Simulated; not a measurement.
Th79+, configuration [Ne] 3s1. Calculated with a radial shooting solver on a logarithmic mesh with Libxc functionals: scalar-relativistic Kohn-Sham, PW91, spin-polarised, spherical densities, finite nucleus; open shells are filled with parallel spins first (spin-orbit coupling, left out, can overturn this in heavy ions); Fermi nuclear charge, rms radius 5.7848 fm.

Unscreened Slater integrals over Kohn-Sham orbitals (eV). They are taken over the spin-up orbitals. Empty in this configuration: 3p.

integral,value
"F0(3s,3s)",173.17
"F0(3s,2p)",225.64
"G1(3s,2p)",24.455
"F0(3s,2s)",222.77
"G0(3s,2s)",19.925
"F0(3s,1s)",265.36
"G0(3s,1s)",15.286
"F0(3s,3p)",172.97
"G1(3s,3p)",112.04
"F0(2p,2p)",459.83
"F2(2p,2p)",216.45
"F0(2p,2s)",435.94
"G1(2p,2s)",253.05
"F0(2p,1s)",629.59
"G1(2p,1s)",119.31
"F0(2p,3p)",229.09
"F2(2p,3p)",60.392
"G0(2p,3p)",24.499
"G2(2p,3p)",27.233
"F0(2s,2s)",421.73
"F0(2s,1s)",603.25
"G0(2s,1s)",65.058
"F0(2s,3p)",224.28
"G1(2s,3p)",19.480
"F0(1s,1s)",1852.4
"F0(1s,3p)",268.93
"G1(1s,3p)",31.125
"F0(3p,3p)",173.24
"F2(3p,3p)",85.966

Run time: the calculation behind this took 0.14 s (wall time) on one thread (processor not recorded).
